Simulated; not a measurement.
`CC(C)[O][GaH][Cl]`, charge 0, multiplicity 1.

(1) Give a relaxed structure at PBE0-D4/def2-TZVP (the Gaussian-basis code of the program). (Estimate.)

## Answers

(1) Computed: 
Z-matrix (Å, degrees):
```
C
C 1 1.517
H 1 1.093 2 110.7
H 1 1.092 2 110.4 3 -119.8
H 1 1.094 2 110.8 3 119.7
C 2 1.517 1 112.4 3 -60.9
O 2 1.417 1 111.3 3 173.4
H 2 1.098 1 108.3 3 58.7
H 6 1.094 2 110.8 1 -58.8
H 6 1.093 2 110.7 1 61.0
H 6 1.092 2 110.4 1 -179.3
Ga 7 1.765 2 129.8 1 63.2
Cl 12 2.150 7 120.1 2 0.2
H 12 1.544 7 119.4 2 -179.8
```
Point group Cs.
This is one stationary point; other conformers may exist.

Wall time of a run on this molecule (14 atoms): PBE0-D4/def2-TZVP relaxation, 43 s. It ran on one NVIDIA H100 GPU, with 2 threads of AMD EPYC 7R13. The host and GPU were shared, so the time is rough. The program was a development build.
